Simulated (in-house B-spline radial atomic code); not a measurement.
Whole-atom quantities along the 12-electron series, configuration [Ne] 3s2. Breit and QED terms are first order and not part of the total energy; the density at the nucleus is averaged over the nuclear charge. Computed with a B-spline radial code for spherical atoms: Dirac-Hartree-Fock, average of the configuration, finite nuclei.

```csv
ion,Z,E/Z² (Eh),Σ<r²> (bohr²),n(0)/Z³ (bohr⁻³),Lamb diamagnetic shielding (ppm),repulsion over attraction,Breit energy (eV),self-energy (eV),vacuum polarisation (eV),Dirac less non-relativistic energy (Eh)
Os64+,76,-2.1305,0.1167,3.4877,6440.56,0.030361,391.49,417.39,-78.268,-893.65
Ir65+,77,-2.1373,0.1129,3.6357,6561.41,0.029914,408.79,438.95,-83.54,-947.42
Pt66+,78,-2.1441,0.10926,3.7832,6684.11,0.029477,426.66,461.44,-89.127,-1003.8
Au67+,79,-2.1511,0.10576,3.9425,6808.81,0.029049,445.11,484.91,-95.064,-1062.93
Hg68+,80,-2.1581,0.1024,4.1052,6935.53,0.02863,464.16,509.4,-101.36,-1124.89
Tl69+,81,-2.1653,0.099174,4.282,7064.43,0.028219,483.82,534.96,-108.05,-1189.85
Pb70+,82,-2.1725,0.096073,4.4638,7195.53,0.027817,504.11,561.62,-115.15,-1257.88
Bi71+,83,-2.1798,0.09309,4.6575,7328.98,0.027422,525.05,589.44,-122.7,-1329.13
Po72+,84,-2.1873,0.09022,4.8533,7464.79,0.027034,546.65,618.47,-130.7,-1403.7
At73+,85,-2.1949,0.087457,5.0877,7603.34,0.026654,568.96,648.73,-139.25,-1481.9
Rn74+,86,-2.2025,0.084797,5.2564,7743.92,0.026282,591.93,680.28,-148.17,-1563.32
Fr75+,87,-2.2103,0.082232,5.5022,7887.77,0.025914,615.66,713.21,-157.79,-1648.87
Ra76+,88,-2.2183,0.079759,5.7514,8034.42,0.025554,640.13,747.58,-167.99,-1738.31
```

**Question.** With what power of Z does the column «Σ<r²> (bohr²)» change over this range?

**Answer.** A fit of the logarithm of its size against log Z from Z = 76 to 88 has slope -2.60. Unscreened non-relativistic hydrogenic orbitals would give -2.

Cost: 26 timed runs behind this needed 0.02 to 0.62 s of wall time each (median 0.15 s), on one thread (processor not recorded).
